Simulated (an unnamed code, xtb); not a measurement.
# Ranking isomers of C2H5ClSi

9 gas-phase structures of C2H5ClSi, found in a search over its isomers (lower ones may exist). Each was relaxed with GFN2-xTB; where two conformers were screened, the lower at r2SCAN-D4/def2-SVP is listed:

A. `C=[Si](C)Cl`, a singlet
B. `C/C=[SiH]\Cl`, a singlet
C. `Cl[SiH]1CC1`, a singlet
D. `C/C=[SiH]/Cl`, a singlet
E. `[SiH3]/C=C\Cl`, a singlet
F. `CC[Si]Cl`, a singlet
G. `C=C([SiH3])Cl`, a singlet
H. `[SiH3]/C=C/Cl`, a singlet
I. `C=C[SiH2]Cl`, a singlet

Q: Make a reasoned guess at their ranking by r2SCAN-D4/def2-SVP single-point energy.

A: Calculated order at r2SCAN-D4/def2-SVP: I (0.0), C (31.3), A (32.0), F (43.9), B (74.5), D (77.7), H (138.4), E (138.5), G (142.6) kJ/mol. Less than 1 kcal/mol parts C and A; B and D; H and E; E and G, so the order within those pairs means little.

Energies above the lowest of each column, in kJ/mol; the last columns are at B3LYP-D3(BJ)/6-311G** geometries and were run for some of them only (a dash: not run or not comparable):

```csv
structure,GFN2-xTB,HF/STO-3G,r2SCAN-D4/def2-SVP,B3LYP-D3(BJ)/6-311G**,CCSD(T)/def2-SVP + ΔMP2/def2-TZVPP
I,0.0,38.6,0.0,0.0,0.0
C,55.4,73.7,31.3,49.9,–
A,77.2,165.2,32.0,36.0,37.4
F,34.2,0.0,43.9,40.0,–
B,59.8,205.6,74.5,83.8,–
D,57.8,205.9,77.7,–,–
H,99.5,180.4,138.4,–,–
E,100.2,186.5,138.5,–,–
G,101.0,183.3,142.6,–,–
```

CCSD(T)/def2-SVP + ΔMP2/def2-TZVPP puts I lowest of those it was run on; HF/STO-3G picks F. Flexible structures stand in one conformer each, not always the lowest. Frequencies (B3LYP-D3(BJ)/6-311G**) were run for A, I alone. The ΔMP2 step shifts differences by up to 14.7 kJ/mol, which makes them less sure. ΔMP2 is the change of the MP2 energy from the smaller to the larger basis.

Over these structures GFN2-xTB departs from r2SCAN-D4/def2-SVP by 22.5 kJ/mol on average once a common shift is removed. The r2SCAN-D4/def2-SVP energy: about 4.8 s on a shared host (unnamed code, xtb 6.7.1 (Pople sets with spherical d functions)).

Hardware used for the timed runs behind this: 2 threads of Intel Xeon at 2.5 GHz (Skylake/Cascade Lake). The machines were shared, and the unnamed code was a development build.
